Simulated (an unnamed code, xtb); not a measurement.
## Relative energy of two structures of CH7N3OW

Structure I: a singlet given by its coordinates. Structure II: a singlet given by its coordinates. Both are isolated molecules in the gas phase, relaxed with PBE0-D4/def2-SVP.

I (Å):

```xyz
13

C     1.0805    1.4734    0.6916
N    -0.4168   -1.1200    0.5609
N     0.2411    0.0300   -2.1936
N    -0.8897   -1.9826    1.4501
O    -1.8589    1.2746   -0.2175
W    -0.4021    0.3827   -0.3781
H    -0.5958   -2.9427    1.2859
H     0.7775    1.6183    1.7406
H    -1.8887   -1.9069    1.6386
H     0.7517   -0.7914   -2.5054
H    -0.0727    0.5661   -3.0000
H     1.2339    2.4670    0.2359
H     2.0401    0.9315    0.6909
```

Close contacts (Å): C1–W6 2.13, N2–N4 1.33, N2–W6 1.77, N3–W6 1.96, N4–W6 3.03, O5–W6 1.72, C1–H8 1.10, C1–H12 1.10, C1–H13 1.10, N3–H10 1.02, N3–H11 1.02, N4–H7 1.02, N4–H9 1.02, W6–H8 2.72, W6–H10 2.69, W6–H11 2.65, W6–H12 2.72, W6–H13 2.72.

II (Å):

| atom | x (Å) | y (Å) | z (Å) |
| --- | --- | --- | --- |
| C | -0.8176 | -0.2429 | -1.7577 |
| N | -0.1276 | 0.8140 | -1.1095 |
| N | -0.1658 | 3.6714 | -0.3325 |
| N | 2.4006 | 1.7074 | 0.1473 |
| O | 1.5723 | 2.6793 | -2.5694 |
| W | 0.9314 | 2.2142 | -1.0429 |
| H | -0.6138 | -0.2831 | -2.8426 |
| H | -0.5324 | -1.2160 | -1.3207 |
| H | -1.9077 | -0.1340 | -1.6197 |
| H | 0.0541 | 4.6532 | -0.4734 |
| H | -1.0519 | 3.5653 | 0.1491 |
| H | 3.3085 | 2.1633 | 0.1358 |
| H | 2.3974 | 0.9252 | 0.7927 |

Close contacts (Å): C1–N2 1.42, N2–W6 1.76, N3–W6 1.96, N4–W6 1.96, O5–W6 1.72, C1–H7 1.10, C1–H8 1.10, C1–H9 1.10, N3–H10 1.02, N3–H11 1.01, N4–H12 1.02, N4–H13 1.01, W6–H10 2.65, W6–H11 2.68, W6–H12 2.65, W6–H13 2.68.

Runs give these differences E(II) − E(I): GFN2-xTB −22.7 kcal/mol; r2SCAN-D4/def2-SVP −34.9 kcal/mol (at GFN2-xTB geometries).

Question: Estimate E(II) − E(I) at the level CCSD(T)/def2-SVP + ΔMP2/def2-TZVPP.

Answer: Calculated at CCSD(T)/def2-SVP + ΔMP2/def2-TZVPP: E(II) − E(I) = −37.3 kcal/mol, so structure II lies lower.

The same difference at several levels:

```
                             level          geometry  E(II) − E(I) (kcal/mol)  departure from the last row (kcal/mol)  job, with rough time for the two
                          GFN2-xTB          GFN2-xTB                     −22.7                                   +14.7                      optimisation
                r2SCAN-D4/def2-SVP          GFN2-xTB                     −34.9                                    +2.4               single point, 7.8 s
                  PBE0-D4/def2-SVP  PBE0-D4/def2-SVP                     −34.2                                    +3.1                optimisation, 89 s
                       HF/def2-SVP  PBE0-D4/def2-SVP                     −40.0                                    −2.6           part of the CCSD(T) run
                      MP2/def2-SVP  PBE0-D4/def2-SVP                     −38.7                                    −1.3           part of the CCSD(T) run
                  CCSD(T)/def2-SVP  PBE0-D4/def2-SVP                     −36.7                                    +0.7                      single point
CCSD(T)/def2-SVP + ΔMP2/def2-TZVPP  PBE0-D4/def2-SVP                     −37.3                                                     single point, 3.1 min
```

The levels shown agree on the order. The largest departure from CCSD(T)/def2-SVP + ΔMP2/def2-TZVPP is that of GFN2-xTB, 14.7 kcal/mol. No reliable frequencies are at hand for I, so it isn't confirmed as a minimum. The last row adds to CCSD(T) the change of the MP2 difference between the two basis sets, here −0.7 kcal/mol.

The T1 diagnostic of structures I and II is large, so the coupled-cluster value is less sure. The correlated steps freeze 5 core orbitals. Atoms past krypton carry core potentials in the def2 sets and no spin–orbit term is included. Run with the unnamed code, xtb 6.7.1; the last row on 2 threads of Arm Neoverse V1 on a shared host.
